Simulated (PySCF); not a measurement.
Delta-SCF ions had no search for a lower state. Excitations are Tamm–Dancoff values on a coarser integration grid. The basis has no diffuse functions, so Rydberg states are missing or too high.

# C$_{8}$H$_{7}$F$_{3}$, SMILES `c1(cc(C)ccc1)C(F)(F)F` (charge 0, multiplicity 1)

Method: CAM-B3LYP-D3(BJ)/def2-TZVP // CAM-B3LYP-D3(BJ)/def2-SVP (PySCF 2.14.0).

```
Property                                                            Value
-------------------------------------------  ----------------------------
HOMO                                                             -8.66 eV
dipole moment                                                      3.09 D
HOMO–LUMO gap                                                     8.83 eV
LUMO                                                              0.17 eV
S1 excitation (TDA)                                               5.39 eV
S1 oscillator strength                                              0.009
brightest of the four lowest singlets (TDA)                       7.46 eV
T1 excitation (TDA)                                               4.02 eV
S1–T1 gap (TDA)                                                   1.37 eV
vertical ionisation energy (Delta-SCF)                            9.32 eV
total energy                                                 -16561.83 eV
cost                                         very roughly 30 core-minutes
```

Bonded distances (Å): C1–C2 1.504, C1–H12 1.099, C1–H13 1.099, C1–H14 1.102, C2–C3 1.398, C2–C11 1.396, C3–C4 1.391, C3–H15 1.093, C4–C5 1.390, C4–H16 1.092, C5–C6 1.392, C5–H17 1.091, C6–C7 1.503, C6–C11 1.393, C7–F8 1.338, C7–F9 1.340, C7–F10 1.337, C11–H18 1.092. Bond angles (°): C2–C1–H12 111.5, C2–C1–H13 111.4, C2–C1–H14 110.8, H12–C1–H13 108.2, H12–C1–H14 107.3, H13–C1–H14 107.4, C1–C2–C3 121.1, C1–C2–C11 120.7, C3–C2–C11 118.2, C2–C3–C4 121.1, C2–C3–H15 119.3, C4–C3–H15 119.6, C3–C4–C5 120.3, C3–C4–H16 119.9, C5–C4–H16 119.8, C4–C5–C6 119.1, C4–C5–H17 120.9, C6–C5–H17 120.0, C5–C6–C7 119.9, C5–C6–C11 120.6, C7–C6–C11 119.5, C6–C7–F8 111.8, C6–C7–F9 111.6, C6–C7–F10 111.8, F8–C7–F9 106.8, F8–C7–F10 107.6, F9–C7–F10 106.9, C2–C11–C6 120.8, C2–C11–H18 119.9, C6–C11–H18 119.4.
Charge 0, spin multiplicity 1.
